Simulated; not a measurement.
C$_{3}$H$_{5}$BO, SMILES `O=C1CBC1`. The species carries charge 0 and has multiplicity 1.

```xyz
10

O     0.6123   -2.0078   -0.6497
C     0.2750   -0.9649   -0.1705
C    -1.0907   -0.2901   -0.0704
B    -0.2490    1.0433   -0.1731
C     1.0739    0.2751    0.2232
H    -1.8873   -0.6070   -0.7423
H    -1.4582   -0.3591    0.9644
H    -0.4977    2.1622   -0.4934
H     2.0632    0.4245   -0.2074
H     1.1586    0.3239    1.3191
```

Q: What are the harmonic wavenumbers in cm⁻¹ at PBE0-D4/def2-TZVP (finite differences of forces, unscaled)? (An estimate is asked.)

A: Computed: 141, 382, 420, 484, 507, 710, 793, 810, 827, 936, 957, 1003, 1092, 1107, 1182, 1197, 1353, 1380, 1867, 2683, 3027, 3038, 3149, 3151.

Q: Is this a minimum?

A: Yes, all 24 modes are real.

Q: Give the ideal-gas thermochemistry at 298.15 K and 1 bar (rigid rotor, harmonic oscillator; point group Cs, symmetry number 1).

A: Zero-point energy 192.6 kJ/mol; H(298) − E = 208.5 kJ/mol; entropy 296.8 J/(mol·K), of which translation 161.5, rotation 103.8, vibration 31.5; G(298) − E = 120.0 kJ/mol.

Q: Rotational constants (cm⁻¹)?

A: 0.345, 0.1798, 0.129.

Wall-clock times of runs on this molecule (10 atoms): PBE0-D4/def2-TZVP relaxation, 38 s; PBE0-D4/def2-TZVP vibrational analysis, 2.5 min. They ran on 2 threads of Arm Neoverse V2. The hosts were shared, and the program was a development build.
